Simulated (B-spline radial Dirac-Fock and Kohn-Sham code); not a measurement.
**Dipole and non-dipole photoemission parameters of Po⁶⁺ 4f5/2**

System: the Po⁶⁺ ion, 1s2 2s2 2p6 3s2 3p6 3d10 4s2 4p6 4d10 4f14 5s2 5p6 5d10; threshold 268.3 eV (orbital energy of the model). Calculated with a radial finite-basis atomic code, using Dirac-Hartree-Slater photoionisation with a Latter tail; cross sections with all multipoles, angular parameters from the dipole term and its interference with E2.

For linearly polarised light dσ/dΩ = σ/(4π) [1 + β P₂(cos θ) + (δ + γ cos²θ) sin θ cos φ], with θ from the polarisation vector and φ the angle between the beam and the projection of the electron momentum on the plane normal to the polarisation.

```tsv
hν (eV)	σ (kb)	β	γ	δ
747	935	0.687	-0.011	0.030
1000	479	0.858	0.025	0.045
1030	?	?	?	?
1510	155	1.014	0.147	0.073
1530	149	1.017	0.153	0.074
1810	90.0	1.050	0.233	0.087
1840	85.6	1.052	0.242	0.089
1870	81.4	1.054	0.250	0.090
2000	65.9	1.062	0.288	0.096
2820	21.2	1.063	0.521	0.132
2970	17.8	1.059	0.561	0.139
2984.4	17.5	1.058	0.565	0.139
3200	13.7	1.051	0.620	0.148
4000	6.18	1.014	0.807	0.181
5030	2.64	0.962	1.009	0.223
7580	0.534	0.845	1.373	0.322
8010	0.427	0.828	1.421	0.338
8047.8	0.419	0.826	1.425	0.339
8560	0.327	0.807	1.479	0.358
9020	0.264	0.790	1.523	0.375
9820	0.186	0.764	1.594	0.404
11300	0.103	0.719	1.708	0.456
15000	0.0309	0.629	1.921	0.578
```

**Question.** Give the values at 1030 eV.

**Answer.** σ = 444 kb, β = 0.873, γ = 0.031, δ = 0.047.
